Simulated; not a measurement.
The gradient vanishes at this geometry of [isotetrasilane]+.

```xyz
14

Si     0.3660     1.9075    -0.7444
Si    -0.1960     0.1095     0.8166
Si     1.8214    -0.8408    -0.1922
Si    -2.1419    -1.1619     0.4720
H      1.4584     2.6838    -0.1293
H      0.6790     1.3449    -2.0730
H     -0.9688     2.5655    -0.6872
H      0.0910     0.6248     2.1780
H      2.8601     0.1804    -0.4312
H      1.3406    -1.5197    -1.4111
H      2.1305    -1.7445     0.9485
H     -1.9688    -2.3914     1.2785
H     -3.2605    -0.3204     0.9540
H     -2.2112    -1.4375    -0.9793
```
Charge +1, spin multiplicity 2.

Task: Is this stationary point a minimum or a saddle point for r2SCAN/def2-TZVP, unrestricted? Give the evidence from the Hessian.

Result: Minimum. Vibrational wavenumbers (cm⁻¹): 56, 60, 86, 114, 120, 172 (the lowest ones). No other multiplicity that converged ends lower. At this point <S²> = 0.76.
